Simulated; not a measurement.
Consider the formal exchange of groups at the Si–O bond: `CCO[SiH3]` + `[NH2][AlH][SiH2]O` → `[NH2][Al]([SiH3])[SiH2]O` + `CCO`.

Gas-phase electronic energies from the program, PBE0-D4/def2-TZVP geometries. CCSD(T)/CBS is the MP2 limit (def2-TZVPP, def2-QZVPP) plus CCSD(T) − MP2 in def2-TZVPP, frozen cores. Functionals use def2-TZVPP. Each species was taken in one conformer, which may not be the lowest.

```tsv
level	ΔE (kJ/mol)
CAM-B3LYP-D4	86.9
MP2/def2-SVP	79.3
```

**Question.** What does CCSD(T)/CBS give? (An estimate is asked.)

**Answer.** The program gave: +78.1 kJ/mol. The listed levels differ from it by 8.8, 1.2 kJ/mol.

Largest T1 diagnostic among the species: 0.013.

From PBE to PBE0 (25 % exact exchange), in def2-TZVPP and without D4, ΔE moves by +7.0 kJ/mol. Leaving LDA and LC-ωPBE aside and taking each functional with its dispersion term where it has one, the values, not all of them listed here, spread over 34.6 kJ/mol, from PBE-D4 to BHLYP-D4. LDA lies +5.2 kJ/mol from PBE without D4. In def2-TZVPP, CCSD(T) changes the Hartree–Fock value by −24.9 kJ/mol (the triples alone add −3.1 kJ/mol) and MP2 changes it by −14.9 kJ/mol.

CCSD(T)/CBS has its own doubt, a few kJ/mol and more with outer-core shells, so smaller differences from it don't rank the levels.

Wall times of runs on species here (9 to 13 atoms): PBE-D4/def2-TZVPP single point (4 runs), 2.1 to 3.6 s each; PBE0-D4/def2-TZVP vibrational analysis (4 runs), 63 s to 4 min each. They ran on 2 to 4 threads of Arm Neoverse V1 or Arm Neoverse V2 (where recorded). Some hosts were shared with other jobs. The program was a development build.
